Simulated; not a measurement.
A set of 12 reactions (group exchange), with CCSD(T)/CBS values in kJ/mol:

```tsv
reaction	ΔE
`OB[SiH2][SiH2]F` + `[CH3][AlH2]` → `OB[CH2][AlH2]` + `F[SiH2][SiH3]`	-42.7
`[F][Sb]([F])[F]` + SiH₄ → `[F][Sb]([F])[SiH3]` + H–F	76.8
`BC(=C)S` + `[SiH3][SiH2]Cl` → `B[SiH]([SiH3])Cl` + `C=CS`	45.5
`[AlH2][BH]Cl` + `BC` → `BCBCl` + `[AlH3]`	-50.9
`C[CH](C)[Mg][F]` + `CC(C)(C)C` → `CC(C)CC(C)(C)C` + `[F][MgH]`	7.0
`COC(C)(C)C#N` + CH₄ → `CC(C)(C)C#N` + CH₃OH	-23.6
`O=C[SiH](F)[SiH3]` + SiH₄ → `O=C[SiH]([SiH3])[SiH3]` + H–F	109.4
`F[SiH](Cl)S[SiH2]Cl` + `CCC(C)F` → `C[C@H](F)[Si@H](F)Cl` + `CCS[SiH2]Cl`	108.3
`[Cl][SnH2][SeH]` + `F[SiH2]F` → `F[SiH](F)[SeH]` + `[Cl][SnH3]`	24.2
`N#C[O][InH][F]` + `CCI` → `[F][InH][I]` + `CCOC#N`	-54.9
`C#C[CH](F)[SnH3]` + `FCCCl` → `F[CH2][SnH3]` + `C#CC(F)CCl`	11.9
`C=Cc1ccccc1` + `O=CCC(=O)C(F)(F)F` → `O=C(CC(=O)C(F)(F)F)c1ccccc1` + `C=C`	-20.2
```

Isolated molecules relaxed with PBE0-D4/def2-TZVP; ΔE leaves out vibrations. CCSD(T)/CBS is the MP2 limit (def2-TZVPP, def2-QZVPP) plus CCSD(T) − MP2 in def2-TZVPP, frozen cores. This one scheme is used for every species. Functionals use def2-TZVPP. B3LYP here is the variant with VWN-RPA as its local correlation; programs differ in this. def2 core potentials past Kr. For I, In, Mg, Sb, Se, Sn outer-core shells are correlated without core-valence functions, which leaves a few kJ/mol of doubt a bond. Scalar relativity is left out up to krypton. Each species was taken in one conformer, which may not be the lowest.

(1) Give the mean, mean absolute and largest difference (level minus CCSD(T)/CBS, kJ/mol) for: PBE-D4, r2SCAN-D4, PBE0-D4, B3LYP-D4, B2PLYP, PBE, PBE0, B3LYP, CCSD/def2-TZVPP, CCSD(T)/def2-TZVPP, HF/def2-QZVPP, MP2/def2-QZVPP, SCS-MP2/def2-QZVPP, HF/CBS(def2). (Best estimate.)

The largest T1 diagnostic in the set is 0.017, for `N#C[O][InH][F]` (customary mark 0.02).

CCSD(T)/CBS is a level of theory with its own doubt, and the functionals carry their triple-zeta basis error, so these figures describe this set and don't rank the functionals.

Answers

(1) Computed: 
```
             level  mean  mean absolute  largest
            PBE-D4  -1.4            7.2    -19.8
         r2SCAN-D4   0.2            3.5      9.3
           PBE0-D4  -3.2            5.5    -15.5
          B3LYP-D4   1.2            3.4      7.9
            B2PLYP   2.9            4.9     14.1
               PBE   0.4            7.6     18.2
              PBE0  -1.5            5.8     10.8
             B3LYP   3.9            7.0     20.1
   CCSD/def2-TZVPP  -0.6            2.0      7.3
CCSD(T)/def2-TZVPP  -0.8            1.6     -6.4
     HF/def2-QZVPP   3.5            9.5     41.6
    MP2/def2-QZVPP   0.7            3.8     -8.9
SCS-MP2/def2-QZVPP   2.3            4.6     13.7
      HF/CBS(def2)   3.6            9.6     41.9
```

Wall-clock times of runs on species here (2 to 26 atoms): PBE-D4/def2-TZVPP single point (46 runs), 0.2 to 15 s each on 2 to 11 threads, plus one NVIDIA H100 GPU for 8 of the runs; B3LYP-D4/def2-TZVPP single point (46 runs), 0.25 to 22 s each on 2 to 11 threads, plus one NVIDIA H100 GPU for 8 of the runs; MP2/def2-QZVPP single point (33 runs), 4.4 to 45 s each on 2 to 11 threads, plus one NVIDIA H100 GPU for 8 of the runs; PBE0-D4/def2-TZVP vibrational analysis (34 runs), 1.2 s to 5.7 min each on 2 to 4 threads, plus one NVIDIA H100 GPU for 4 of the runs. They ran on various AMD EPYC, Arm Neoverse and Intel Xeon processors (where recorded). Some hosts and some GPUs were shared, and the program was a development build.
